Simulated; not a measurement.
Values are calculated unless marked as measured or tabulated.
Species: Ba. Configuration: [Xe] 6s2. Code: a radial shooting solver on a logarithmic mesh with Libxc functionals. Model: Dirac Kohn-Sham, PBEsol, spin-unpolarised, spherical densities, finite nucleus; Fermi nuclear charge, rms radius 4.8378 fm.

Unscreened Slater integrals over Kohn-Sham orbitals (hartree). Large and small components are both included. Empty in this configuration: 5d3/2.

\begin{tabular}{lr}
integral & value \\ \hline
F0(6s1/2,6s1/2) & 0.18917 \\
F0(6s1/2,5p3/2) & 0.23597 \\
G1(6s1/2,5p3/2) & 0.017660 \\
F0(6s1/2,5p1/2) & 0.23702 \\
G1(6s1/2,5p1/2) & 0.015315 \\
F0(6s1/2,5s1/2) & 0.23972 \\
G0(6s1/2,5s1/2) & 0.0089388 \\
F0(6s1/2,5d3/2) & 0.21196 \\
G2(6s1/2,5d3/2) & 0.074223 \\
F0(5p3/2,5p3/2) & 0.46260 \\
F2(5p3/2,5p3/2) & 0.24865 \\
F0(5p3/2,5p1/2) & 0.47279 \\
G2(5p3/2,5p1/2) & 0.25277 \\
F0(5p3/2,5s1/2) & 0.49929 \\
G1(5p3/2,5s1/2) & 0.32858 \\
F0(5p3/2,5d3/2) & 0.32349 \\
F2(5p3/2,5d3/2) & 0.14018 \\
G1(5p3/2,5d3/2) & 0.15520 \\
G3(5p3/2,5d3/2) & 0.094517 \\
F0(5p1/2,5p1/2) & 0.48390 \\
F0(5p1/2,5s1/2) & 0.51291 \\
G1(5p1/2,5s1/2) & 0.34847 \\
F0(5p1/2,5d3/2) & 0.32669 \\
G1(5p1/2,5d3/2) & 0.14557 \\
F0(5s1/2,5s1/2) & 0.54903 \\
F0(5s1/2,5d3/2) & 0.33464 \\
G2(5s1/2,5d3/2) & 0.089082 \\
F0(5d3/2,5d3/2) & 0.26142 \\
F2(5d3/2,5d3/2) & 0.12809 \\
\end{tabular}

Run time: the run behind this needed 0.14 s of wall time on one thread (processor not recorded).
